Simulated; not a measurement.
Reactions of C$_{5}$H$_{12}$S, SMILES `CCSC(C)C`.

Computed with an electronic-structure code on PBE0-D4/def2-TZVP structures; ΔE is electronic, products minus reactants. CBS: MP2 limit from def2 TZ/QZ plus the TZ coupled-cluster correction, frozen cores. This one scheme is used for every species. Functionals use def2-TZVPP. B3LYP here is the variant with VWN-RPA as its local correlation; programs differ in this. Triplets are unrestricted, without spin–orbit coupling. def2 core potentials past Kr. For Sn outer-core shells are correlated without core-valence functions, which leaves a few kJ/mol of doubt a bond. One conformer a species, not always the lowest.

| reaction | HF/CBS(def2) (kJ/mol) | MP2/CBS(def2) (kJ/mol) | B3LYP-D4 (kJ/mol) |
| --- | --- | --- | --- |
| `CCSC(C)C` → `CSC(C)C` + `[CH2]` (triplet) | 288 | 451 | 428 |
| `CCSC(C)C` + H₂ → `CSC(C)C` + CH₄ | -86 | -62 | -71 |
| `CCSC(C)C` → `CCSCC` + `[CH2]` (triplet) | 287 | 454 | 429 |
| `CCSC(C)C` + `[OH][AlH2]` → `C[O][AlH2]` + `CSC(C)C` | 46 | 70 | 52 |
| `CCSC(C)C` → `CCCCSC` | 0 | 8 | 4 |
| `CCSC(C)C` + `C#CO` → `C#COCC` + `CC(C)S` | 3 | 27 | 15 |
| `CCSC(C)C` + H₂ → `CCSCC` + CH₄ | -88 | -58 | -70 |
| `CCSC(C)C` + `C[CH](C)[AlH][Cl]` → `C[CH](C)[Al]([Cl])[CH](C)C` + `CCS` | -17 | -18 | -23 |
| `CCSC(C)C` + `[CH3][SnH]([OH])[OH]` → `C[O][SnH]([CH3])[OH]` + `CCSCC` | 52 | 75 | 58 |
| `CCSC(C)C` + `BC(O)[SiH3]` → `BC([SiH3])OC` + `CSC(C)C` | 42 | 50 | 37 |

(1) Give the CCSD(T)/CBS values in the same order. (An estimate is asked.)

Largest T1 diagnostic: 0.013, for `BC([SiH3])OC`.

Answers

(1) The program gave: 437, -66, 440, 64, 6, 21, -63, -20, 68, 45 kJ/mol.

Wall-clock times of runs on species here (2 to 22 atoms): PBE0-D4/def2-TZVPP single point (19 runs), 0.05 to 47 s each on 2 to 4 threads, plus one NVIDIA H100 GPU for 4 of the runs; PBE0-D4/def2-TZVP vibrational analysis (13 runs), 0.15 s to 4.4 min each on 2 to 4 threads. They ran on various AMD EPYC, Arm Neoverse and Intel Xeon processors (where recorded). Some hosts and some GPUs were shared, and the program was a development build.
